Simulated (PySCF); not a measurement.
Here is a job for PySCF.
```python
from pyscf import gto, scf, cc

mol = gto.M(
    atom='''
Si   -0.225573    0.100488    0.543546
C     0.808156    1.430627   -0.365626
H     0.899633    2.325149    0.240102
H     0.339152    1.704414   -1.308169
H     1.808524    1.060634   -0.579358
C    -0.507828   -1.564418   -0.358052
H     0.440909   -2.051916   -0.571486
H    -1.028462   -1.408136   -1.300298
H    -1.103704   -2.234239    0.251633
''',
    basis='3-21g',
    charge=0,
    spin=2,
    verbose=4,
)

mf = scf.UHF(mol)
mf = mf.density_fit(auxbasis='def2-universal-jkfit')
mf.kernel()

mycc = cc.CCSD(mf)
mycc.kernel()
et = mycc.ccsd_t()
print('E(CCSD(T)) = %.10f' % (mycc.e_tot + et))
mf.analyze()
```

What does this run give for the SCF-reference <S^2>, nuclear repulsion energy, SCF-reference dipole moment, MP2 correlation energy, number of basis functions?


```json
{
 "SCF-reference <S^2>": "2.004",
 "nuclear_repulsion_energy": "95.5945 Eh",
 "SCF-reference dipole moment": "0.23 D",
 "MP2 correlation energy": "-0.2235 Eh",
 "number_of_basis_functions": "43"
}
```

These values belong to the state on which the SCF converged, which isn't shown to be the lowest.
